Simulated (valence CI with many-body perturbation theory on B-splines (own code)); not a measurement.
Hyperfine factors and g values of Rf LV

Computed by configuration interaction combined with many-body perturbation theory (CI+MBPT): four valence electrons over a frozen Dirac-Fock core [Kr] 4d10, radial functions for each j: 8 s, 8 p, 9 d, 9 f, 6 g, 3 h, 2 i, with the one-electron correlation potential Σ1, the two-electron term Σ2, the three-electron term Σ3, Breit, model QED; selected CI, second order for the rest, scaled by the run's own slope (own B-spline code, finite nucleus).

No measured spectrum was set against this ion. As an estimate, large intervals hold to a few tenths of a per cent, small ones and those within an open d or f shell to about a per cent. Core correlation moves these levels by up to 14000 cm⁻¹, and in measured spectra 5 to 20 % of such shifts remained as error; rates that hang on mixing are uncertain with them. Only levels of the ground parity were solved; by the run's estimate the other parity begins above the list, which can be wrong where configurations are misplaced. The start configuration was taken from a lighter ion of the sequence.

A/g_I is the dipole constant over the nuclear g factor μ/I (μ in nuclear magnetons, uniformly magnetised nucleus), B/Q the quadrupole constant per barn. Both hold the static response of the core; the bare values leave it out. Large factors of s and p1/2 electrons are usually good to 5 to 10 %; those of open d and f shells near neutrality can be off by tens of per cent, and small factors of p3/2, d and f electrons come from cancelling terms and can be off by a factor of two or in sign, in half-filled shells by more. B is blank for J = 1/2, where it vanishes, and for nearly pure S terms. Energies count from the lowest level. Levels with J = 0 are left out.

Levels are named by their leading jj configuration (3d3/2^4 stands for four electrons in 3d with j = 3/2), which in mixed levels can hold well under half, so a name can repeat and another be missing. Letters in brackets count levels of one name in rising energy.

| Level | E (eV) | g | A/g_I (MHz) | A/g_I bare | B/Q (MHz/b) | B/Q bare |
| --- | --- | --- | --- | --- | --- | --- |
| (4f5/2^4) J=4 | 0.000 | 0.782 | 21900 | 21300 | -16900 | -15400 |
| (4f5/2^4) J=2 | 6.585 | 0.852 | 21000 | 20900 | 14300 | 13100 |
| (4f5/2^3 4f7/2) J=5 [a] | 24.713 | 0.944 | 16700 | 16800 | -11900 | -10900 |
| (4f5/2^3 4f7/2) J=4 [a] | 28.501 | 0.944 | 17500 | 17800 | -15700 | -14200 |
| (4f5/2^3 4f7/2) J=1 [a] | 30.126 | 0.268 | 41100 | 38600 | 3280 | 2940 |
| (4f5/2^3 4f7/2) J=6 [a] | 30.689 | 0.962 | 16500 | 16800 | -281 | -367 |
| (4f5/2^3 4f7/2) J=7 | 31.646 | 0.978 | 16300 | 16600 | 11700 | 10400 |
| (4f5/2^3 4f7/2) J=3 [a] | 31.943 | 0.944 | 17600 | 17900 | -14900 | -13500 |
| (4f5/2^3 4f7/2) J=8 | 32.279 | 0.990 | 16000 | 16400 | 23900 | 21300 |
| (4f5/2^3 4f7/2) J=2 [a] | 32.408 | 0.779 | 22700 | 22200 | -6980 | -6190 |
| (4f5/2^3 4f7/2) J=3 [b] | 33.293 | 1.066 | 12800 | 13400 | 17300 | 15700 |
| (4f5/2^3 4f7/2) J=2 [b] | 34.897 | 1.287 | 6270 | 8010 | -6820 | -6470 |
| (4f5/2^3 4f7/2) J=5 [b] | 37.437 | 1.042 | 14000 | 14600 | 3440 | 2730 |
| (4f5/2^3 4f7/2) J=4 [b] | 41.410 | 1.104 | 11900 | 12800 | 22700 | 20300 |
| (4f5/2^3 4f7/2) J=1 [b] | 44.459 | 1.491 | -3330 | -1150 | 6000 | 5360 |
| (4f5/2^3 4f7/2) J=4 [c] | 47.399 | 1.075 | 13000 | 13800 | 5630 | 4950 |
| (4f5/2^3 4f7/2) J=6 [b] | 47.831 | 1.042 | 14300 | 14900 | 24300 | 21600 |
| (4f5/2^3 4f7/2) J=5 [c] | 51.045 | 1.097 | 12800 | 13800 | 37500 | 33800 |
| (4f5/2^3 4f7/2) J=3 [c] | 51.303 | 1.132 | 10800 | 11800 | 3320 | 2840 |
| (4f5/2^3 4f7/2) J=2 [c] | 51.356 | 1.240 | 6430 | 7760 | 17100 | 15500 |
| (4f5/2^2 4f7/2^2) J=6 [a] | 53.092 | 1.013 | 14100 | 14400 | -6160 | -5650 |
| (4f5/2^2 4f7/2^2) J=7 [a] | 56.416 | 1.043 | 13600 | 14200 | 2320 | 1920 |
| (4f5/2^2 4f7/2^2) J=8 [a] | 57.886 | 1.056 | 13500 | 14200 | 12100 | 10600 |
| (4f5/2^2 4f7/2^2) J=4 [a] | 58.732 | 0.995 | 15800 | 16200 | -15300 | -13700 |
| (4f5/2^2 4f7/2^2) J=5 [a] | 59.091 | 1.073 | 12100 | 12800 | -5400 | -5080 |
| (4f5/2^2 4f7/2^2) J=2 [a] | 59.806 | 0.976 | 15900 | 16200 | 2940 | 2530 |
| (4f5/2^2 4f7/2^2) J=3 [a] | 60.257 | 0.958 | 16400 | 16600 | -11700 | -10600 |
| (4f5/2^2 4f7/2^2) J=1 [a] | 61.543 | 1.005 | 15500 | 16000 | -2020 | -1890 |
| (4f5/2^2 4f7/2^2) J=2 [b] | 61.933 | 1.314 | 3650 | 5230 | 1590 | 1430 |
| (4f5/2^2 4f7/2^2) J=9 | 62.163 | 1.029 | 14200 | 14800 | 34800 | 31300 |
| (4f5/2^2 4f7/2^2) J=8 [b] | 62.768 | 1.008 | 14800 | 15300 | 18400 | 16800 |
| (4f5/2^2 4f7/2^2) J=4 [b] | 63.233 | 1.198 | 7770 | 8900 | 3630 | 2960 |
| (4f5/2^2 4f7/2^2) J=5 [b] | 64.377 | 1.032 | 14600 | 15300 | -4980 | -4490 |
| (4f5/2^2 4f7/2^2) J=6 [b] | 64.501 | 1.027 | 14300 | 14800 | 316 | 253 |
| (4f5/2^2 4f7/2^2) J=2 [c] | 64.609 | 0.723 | 25600 | 25100 | 1410 | 1480 |
| (4f5/2^2 4f7/2^2) J=4 [c] | 65.455 | 1.069 | 11500 | 12000 | 16100 | 14600 |
| (4f5/2^2 4f7/2^2) J=3 [b] | 65.837 | 1.141 | 9480 | 10300 | 9770 | 8830 |
| (4f5/2^2 4f7/2^2) J=7 [b] | 65.902 | 1.034 | 14400 | 15100 | 11000 | 9880 |

The run behind this took 4.5 min (wall time) on one thread of Intel Xeon at 2.3 GHz. The host was shared, so the time is rough.
